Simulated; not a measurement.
Consider the formal exchange of groups at the Si–F bond: `CO[Si](N)(F)Cl` + SiH₄ → `CO[Si](N)([SiH3])Cl` + H–F.

Calculated with an electronic-structure code (gas phase, PBE0-D4/def2-TZVP geometries, no zero-point term in ΔE). CBS: MP2 limit from def2 TZ/QZ plus the TZ coupled-cluster correction, frozen cores. This one scheme is used for every species. Each species was taken in one conformer, which may not be the lowest.

```json
{"species": "`CO[Si](N)(F)Cl`", "SCS-MP2/def2-QZVPP energy (Eh)": "-1019.62200"}
{"species": "SiH₄", "SCS-MP2/def2-QZVPP energy (Eh)": "-291.43864"}
{"species": "`CO[Si](N)([SiH3])Cl`", "SCS-MP2/def2-QZVPP energy (Eh)": "-1210.63341"}
{"species": "H–F", "SCS-MP2/def2-QZVPP energy (Eh)": "-100.36288"}
```

Problem. Work out ΔE.

Solution. ΔE = (-1210.63341) + (-100.36288) − (-1019.62200) − (-291.43864) = 0.06435 Eh = +169.0 kJ/mol. CCSD(T)/CBS gives +158.0 kJ/mol.

Largest T1 diagnostic among the species: 0.011.

The D4 term adds −10.4 kJ/mol with B3LYP and −6.2 kJ/mol with PBE0; it sums over pairs of atoms, weighted by their polarisabilities, and B3LYP, whose exchange is more repulsive, gets the larger term. In def2-TZVPP, CCSD(T) changes the Hartree–Fock value by −36.2 kJ/mol (the triples alone add −5.6 kJ/mol) and MP2 changes it by −34.7 kJ/mol. From PBE to PBE0 (25 % exact exchange), in def2-TZVPP and without D4, ΔE moves by +8.2 kJ/mol.

B3LYP here is the variant with VWN-RPA as its local correlation; programs differ in this.

Wall times of runs on species here (2 to 14 atoms): PBE0-D4/def2-TZVPP single point (4 runs), 0.15 to 3.4 s each on 2 to 4 threads, plus one NVIDIA H100 GPU for one of the runs; PBE0-D4/def2-TZVP relaxation (4 runs), 0.76 to 45 s each on 2 to 4 threads, plus one NVIDIA H100 GPU for one of the runs. They ran on AMD EPYC 7R13 or Arm Neoverse V2 (where recorded). Some hosts and some GPUs were shared, so the times are rough. The program was a development build.
